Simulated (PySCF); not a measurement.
C3H7O2, SMILES COCC[O], multiplicity 2.

The structure is a stationary point at B3LYP-D3(BJ)/def2-SVP. The isomer is the one that the SMILES or the coordinates give; other isomers of the formula were not compared. One conformer was computed; it need not be the lowest.

Two levels are set side by side: PBE/def2-TZVP (PySCF) and B3LYP/def2-TZVP (PySCF). Same geometry, gas phase. Differences are taken from unrounded values.

```
quantity                     B3LYP
---------------------------  -----
α-spin orbital gap (eV)       8.11
β-spin orbital gap (eV)       3.04
dipole moment (D)             2.13
mean polarisability (bohr³)   51.1
```

Question: What does PBE give, and how far is it from B3LYP? (Estimate from the structure and the level; the computed values follow.)

Answer: 
```
quantity                      PBE  PBE minus B3LYP
---------------------------  ----  ---------------
α-spin orbital gap (eV)      6.19            -1.92
β-spin orbital gap (eV)      0.60            -2.44
dipole moment (D)            2.67             0.54
mean polarisability (bohr³)  59.0              7.9
```

Loosely held outer electrons make PBE densities more polarisable. Differences between two approximate levels are no errors against the true value.

Rough cost on one machine, each run with all the roots and properties that it gave: B3LYP against PBE within a factor of 2.
